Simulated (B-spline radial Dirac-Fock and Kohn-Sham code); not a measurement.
**7s photoionisation of Db⁺ near threshold**

System: Db⁺, configuration [Rn] 5f14 6d2 7s2 (predicted ground configuration). The computed 7s threshold is 14.96 eV; without correlation, outer thresholds are uncertain by 1 to 2 eV. With an open shell the threshold is an average over the terms of the final ion.

Level of theory: independent-particle photoionisation in a Dirac-Hartree-Slater potential with a Latter tail, all multipoles, thresholds from Dirac-Fock ΔSCF; a radial finite-basis atomic code. Interchannel coupling and autoionising resonances are not included, so magnitudes near threshold are approximate.

Q: How do σ and β run from threshold to 400 eV kinetic energy?

A: The cross section shows no minimum in this range. It is largest at the lowest energy, 2.94 Mb. β ranges from -0.75 (at 53.5 eV) to 1.22.

```csv
kinetic energy (eV),σ (Mb),β
1.5,2.94,1.22
1.9,2.77,1.20
2.3,2.57,1.18
2.9,2.35,1.15
3.7,2.10,1.11
4.6,1.83,1.06
5.7,1.56,1.00
7.2,1.28,0.92
9.0,1.01,0.81
11.2,0.769,0.67
14.0,0.560,0.49
17.5,0.392,0.26
21.9,0.269,0.01
27.4,0.179,-0.29
34.2,0.119,-0.54
42.8,0.0795,-0.70
53.5,0.0539,-0.75
66.9,0.0365,-0.75
83.7,0.0247,-0.74
104.7,0.0170,-0.73
130.9,0.0120,-0.70
163.6,0.00875,-0.61
204.6,0.00656,-0.41
255.8,0.00493,-0.13
319.9,0.00347,0.07
400.0,0.00237,0.16
```
